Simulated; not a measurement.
An input meant for cis-[MnF2(acac)2]- (C10H14F2MnO4⁻) (charge -1, quintet; scaled by 1.12; with a point charge).

```yaml
crystal:
  periodic: [false, false, false]
  atoms:
    - {symbol: Mn, position_ang: [1.459903, 0.227664, 1.036333]}
    - {symbol: F, position_ang: [0.904376, 0.616188, 2.924928]}
    - {symbol: F, position_ang: [3.421236, 0.332879, 1.404414]}
    - {symbol: O, position_ang: [-0.730691, 0.032332, 0.497648]}
    - {symbol: C, position_ang: [-1.745234, 0.994810, 0.803368]}
    - {symbol: C, position_ang: [-3.311497, 0.343424, 0.951945]}
    - {symbol: C, position_ang: [-1.527120, 2.542032, 1.014777]}
    - {symbol: C, position_ang: [-0.109574, 3.265875, 0.854335]}
    - {symbol: C, position_ang: [-0.018793, 4.942822, 1.179194]}
    - {symbol: O, position_ang: [1.091064, 2.631336, 0.473782]}
    - {symbol: H, position_ang: [-4.192748, 1.207127, 1.077839]}
    - {symbol: H, position_ang: [-3.559887, -0.362999, -0.039844]}
    - {symbol: H, position_ang: [-3.334979, -0.411728, 1.940061]}
    - {symbol: H, position_ang: [-2.506367, 3.229580, 1.308757]}
    - {symbol: H, position_ang: [-1.127986, 5.493869, 1.260005]}
    - {symbol: H, position_ang: [0.663826, 5.495666, 0.301344]}
    - {symbol: H, position_ang: [0.583820, 5.103188, 2.255958]}
    - {symbol: O, position_ang: [1.267073, -2.256468, 1.175298]}
    - {symbol: C, position_ang: [0.885869, -3.056428, 0.079036]}
    - {symbol: C, position_ang: [0.278405, -4.612771, 0.450323]}
    - {symbol: C, position_ang: [0.964137, -2.627521, -1.458271]}
    - {symbol: C, position_ang: [1.465830, -1.216391, -1.960383]}
    - {symbol: C, position_ang: [1.559933, -0.922217, -3.637087]}
    - {symbol: O, position_ang: [1.862725, -0.111806, -1.146383]}
    - {symbol: H, position_ang: [-0.844580, -4.482790, 0.969947]}
    - {symbol: H, position_ang: [0.176999, -5.356039, -0.538372]}
    - {symbol: H, position_ang: [1.008188, -5.144838, 1.302565]}
    - {symbol: H, position_ang: [0.640492, -3.456503, -2.310153]}
    - {symbol: H, position_ang: [1.258127, -1.909614, -4.323895]}
    - {symbol: H, position_ang: [2.711709, -0.554934, -3.925350]}
    - {symbol: H, position_ang: [0.805744, 0.024252, -3.922131]}
basis:
  gaussian: {orbitals: def2-mTZVPP, fitting: {mean_field: def2-universal-jkfit}, point_charges: [{charge: 1.00, position_ang: [6.653, -0.540, -0.286]}]}
total_charge: -1
magnetization: {spin_polarized: true, initial_magnetization: 5}
hamiltonian: {xc: {name: r2SCAN0}, dispersion: d3bj}
output: {forces: true}
```

```sh
$ dft run in.yaml --threads 2 --pin off --events-out ev --progress --plain --max-ram 22528MiB --backend cuda --devices 0, --max-vram 18GiB
```

It prints (some lines left out):

```
Error: a molecule whose nuclei and cores have a total charge of 149 cannot have a net charge of -1 together with 5 unpaired electrons
```

(1) What is wrong with this run?

Answers

(1) The number of unpaired electrons doesn't fit the electron count. The input was rejected before any iteration.

Cost: the calculation behind this (31 atoms in its input) lasted 0.05 s of wall time on one NVIDIA H100 GPU, with 2 threads of AMD EPYC 7R13. The host and GPU were shared with other jobs. The program was a development build.
